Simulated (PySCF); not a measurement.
Unrelated species, one level of theory. Method used: TDDFT B3LYP/def2-SVPD, vertical, gas phase, core orbitals frozen in the response in PySCF. Geometries: GFN2-xTB; one conformer of each isolated species. Triplets are in the Tamm–Dancoff approximation. 'Strongest' means the level of largest summed f among the lowest 8 singlets; it needn't be the same kind of state in each.

Task: Rank by computed HOMO energy, highest first.
A. `N#Cc1nn(C)nc1Cl`
B. `C/C(=N/N)C1CC1`
C. `NC(=S)C#CC=C(F)F`
D. `N[C@H]1CC=NCC1`
E. `C1C[SiH2]P[SiH2]1`
F. `C=N[C@H](OC)C(F)(F)F`
G. `C([SiH3])[SiH2]C[SiH3]`

Result: B (-5.94 eV), C (-6.10 eV), D (-6.55 eV), E (-6.86 eV), F (-7.53 eV), A (-7.86 eV), G (-8.19 eV).

| SMILES | HOMO (eV) | T1 (eV) | strongest (eV) | S1 (eV) | f (S1) | S1 mainly |
| --- | --- | --- | --- | --- | --- | --- |
| C/C(=N/N)C1CC1 | -5.94 | 3.97 | 6.07 | 5.44 | 0.047 | H→L (65%) |
| NC(=S)C#CC=C(F)F | -6.10 | 2.20 | 3.83 | 2.47 | 0.000 | H→L (98%) |
| N[C@H]1CC=NCC1 | -6.55 | 4.15 | 6.67 | 4.87 | 0.004 | H→L (84%) |
| C1C[SiH2]P[SiH2]1 | -6.86 | 4.89 | 6.78 | 5.26 | 0.003 | H→L (98%) |
| C=N[C@H](OC)C(F)(F)F | -7.53 | 3.98 | 7.99 | 4.69 | 0.001 | H→L (98%) |
| Cn1nc(Cl)c(C#N)n1 | -7.86 | 4.26 | 6.76 | 5.53 | 0.157 | H→L (92%) |
| [SiH3]C[SiH2]C[SiH3] | -8.19 | 7.06 | 8.18 | 7.29 | 0.041 | H→L (97%) |

H and L stand for HOMO and LUMO.

Run times: 7 timed runs behind this (TDDFT B3LYP/def2-SVPD; inputs of 12 to 17 atoms) took 19 to 66 s of wall time each (median 37 s), on one thread of various Arm Neoverse and Intel Xeon processors (where recorded). Some hosts were shared with other jobs, which can slow a run.
